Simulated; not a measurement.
Input:
A basis named .json is the Basis Set Exchange file of that set.

Input:
```yaml
crystal:
  periodic: [false, false, false]
  atoms:
    - {symbol: Mo, position_ang: [-0.00000000, -0.00000000, -0.66215905]}
    - {symbol: Cl, position_ang: [0.00000000, 0.00000000, 1.63592236]}
basis:
  gaussian:
    orbitals: def2-TZVPPD.json
    fitting: {mean_field: def2-universal-jkfit, correlation: def2-TZVPPD-RIFIT.json}
total_charge: -1
magnetization: {spin_polarized: true, initial_magnetization: 6}
correlation: {method: mp2, electrons: outside_noble_gas}
```

Problem. What final total energy does it print?

Solution. -527.45308 Eh (RI-MP2/def2-TZVPPD). The basis has 107 functions.

This state (charge -1, septet) is run at the relaxed geometry of the species with charge 0 and multiplicity 6.
